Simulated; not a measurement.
The plutonium ion Pu79+, configuration [Ne] 3s2 3p3.

Method: Dirac Kohn-Sham, relativistic LDA (MacDonald-Vosko exchange, VWN5 correlation), spin-unpolarised, spherical densities, finite nucleus; open shells fill j = l - 1/2 first; Fermi nuclear charge, rms radius 5.8948 fm; computed with a radial shooting solver on a logarithmic mesh with Libxc functionals.

Energy parts (eV):
total: -578765.69
kinetic: 755682.07
electron-nucleus: -1375761.18
Hartree: 45380.70
exchange-correlation: -4067.27

Orbitals (lengths in bohr, moments of r in powers of bohr; <r^-3> diverges for s and p1/2):
orbital  occ.  eigenvalue (eV)  <r^-3>
1s1/2       2        -128412.5       -
2s1/2       2        -30004.62       -
2p1/2       2        -29333.16       -
2p3/2       4        -25051.88   38770
3s1/2       2        -12054.28       -
3p1/2       2        -11807.95       -
3p3/2       1        -10640.81   11610

The highest occupied level is 3p3/2 at -10640.8 eV. For comparison, the ionisation energy in NIST's Atomic Spectra Database is 10730 eV (theoretical). In exact Kohn-Sham theory the highest level is minus the ionisation energy; the functional's error, spin-orbit coupling or QED terms that a run lacks, the filling of open shells and the uncertainty of a tabulated value can all part the two. The electron density at the nucleus is 7.085e+06 e/bohr^3. The density falls to 0.001 e/bohr^3 at r = 0.43 bohr. Summed over all electrons, <r^2> = 0.1270 bohr^2, which gives a Langevin (diamagnetic) susceptibility term of -0.101 x 10^-6 cm^3/mol.

Beside tabulated values, note that spin-unpolarised runs miss the spin-polarisation part of the exchange energy of open shells.

The run behind this took 0.05 s of wall time on one thread (processor not recorded).
